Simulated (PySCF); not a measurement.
CH₅AlAsF₃.
Geometry (PBE0-D3(BJ)/def2-SVP, Å), atoms numbered from 1 in this order:
```xyz
11
CH5AlAsF3 angstrom
F     -0.971   -1.563   -0.696
C     -1.579   -0.540   -0.024
F     -2.854   -0.528   -0.451
F     -1.615   -0.945    1.268
Al    -0.548    1.195   -0.297
As     1.672   -0.084    0.174
H     -0.308    1.605   -1.817
H     -0.574    2.249    0.894
H      1.689   -0.997    1.372
H      2.970    0.643    0.427
H      2.155   -1.061   -0.864
```

Method used: PySCF, PBE0-D3(BJ)/def2-SVP geometry optimisation, gas phase.

**Question.** Which atoms are bound to Al5, and at what distances?

**Answer.** 4 atoms: H8 1.591 Å, H7 1.592 Å, C2 2.036 Å, As6 2.606 Å. The nearest atom not counted as bound is F1, at 2.82 Å.

**Question.** List the angles at Al5.

**Answer.** 
```
     angle  degrees  distance of the outer atoms (Å)
 H7–Al5–H8    123.1                             2.80
 C2–Al5–H8    117.1                             3.10
 C2–Al5–H7    115.1                             3.07
As6–Al5–H8    101.7                             3.32
As6–Al5–H7     99.8                             3.28
C2–Al5–As6     89.4                             3.29
```

**Question.** Describe the arrangement about Al5 in numbers.

**Answer.** Angles from 89.4° to 123.1°; τ4 = (360° − α − β)/141° = 0.85 with α and β the two widest (0 for a square, 1 for a tetrahedron).

**Question.** What are the other bond lengths?

**Answer.** F1–C2 1.367 Å; C2–F3 1.344 Å; C2–F4 1.354 Å; As6–H9, As6–H10, As6–H11 1.507 Å.

**Question.** Give some angles away from the centre.

**Answer.** F1–C2–F3 105.8°, F1–C2–Al5 110.2°, F3–C2–Al5 115.4°, F4–C2–Al5 113.4°.

**Question.** What are the rotational constants (commonest isotopes, rigid rotor)?

**Answer.** A = 3216, B = 920.2, C = 835.5 MHz: a near-prolate asymmetric top.

Point group: C1 (no symmetry element, even within 0.4 Å). Charge 0, singlet. No frequency check.

The PBE0-D3(BJ)/def2-SVP geometry optimisation behind this (11 atoms in its input) needed 3.1 min (wall time) on one thread of Arm Neoverse N1, with a peak memory of 0.55 GiB. The host was shared with other jobs, which can slow a run.
